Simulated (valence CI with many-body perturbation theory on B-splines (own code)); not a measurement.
## Rf82+: what each term of the Hamiltonian does

Calculated by configuration interaction combined with many-body perturbation theory (CI+MBPT): four valence electrons over a frozen Dirac-Fock core [Ar], a basis of 9 s, 9 p, 10 d, 8 f, 5 g, 3 h, 1 i functions for each j, with the one-electron correlation potential Σ1, the two-electron term Σ2, the three-electron term Σ3, Breit, model QED; selected CI, second order for the rest (own B-spline code, finite nucleus).

The last digits are not significant, and no measured levels were compared; by estimate large intervals hold to a few tenths of a per cent, small ones and those within an open d or f shell to about a per cent. The list stops below the first excitations out of the core. Only levels of the ground parity were solved; by the run's estimate the other parity begins above the list, which can be wrong where configurations are misplaced.

Each rung adds one term. CI alone is the Dirac-Coulomb CI over the frozen core; QED comes last and gives the full result, which names the levels. Energies are above (3d3/2^4) J=0 on the same rung, in Ry.

Levels are named by their leading jj configuration (3d3/2^4 stands for four electrons in 3d with j = 3/2), which in mixed levels can hold well under half, so a name can repeat and another be missing.

| Level | CI alone |
| --- | --- |
| (3d3/2^3 3d5/2) J=1 | 25.633 |
| (3d3/2^3 3d5/2) J=4 | 27.146 |
| (3d3/2^3 3d5/2) J=2 | 27.624 |
| (3d3/2^3 3d5/2) J=3 | 27.965 |

What do these energies become with core correlation, Breit and QED?

(3d3/2^3 3d5/2) J=1 25.356 (-0.2767); (3d3/2^3 3d5/2) J=4 26.458 (-0.6877); (3d3/2^3 3d5/2) J=2 27.152 (-0.4724); (3d3/2^3 3d5/2) J=3 27.462 (-0.5024).

How does the ionisation energy move along the ladder, and which term matters most?

CI alone 11759, + Σ1 11762, + Σ2 11772, + Σ3 11772, + Breit 11755, + QED 11755 eV. The largest step is Breit, -18 eV. NIST lists 11750 ± 170 eV (theoretical).

The calculation behind this took 74 s on one thread of AMD EPYC 7R43 (Zen 3). The host was shared with other jobs.
